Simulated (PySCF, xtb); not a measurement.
CH3BiBr2, SMILES [Br][Bi]([CH3])[Br].

Harmonic wavenumbers (cm⁻¹) from GFN2-xTB run with xtb 6.7.1 at its own minimum, in rising order: 63, 70, 118, 123, 193, 213, 526, 772, 775, 1294, 1482, 1484, 3081, 3087, 3099.

Question: What does PBE-D3(BJ)/def2-SVP run with PySCF give at its own minimum? (Estimate from the structure and the level; the computed values follow.)

Answer: 60, 77, 115, 116, 209, 213, 452, 708, 713, 1129, 1362, 1370, 2987, 3112, 3128. Paired by order, the mean absolute difference is 52 cm⁻¹ and the zero-point energies are 23.4 and 22.5 kcal/mol.
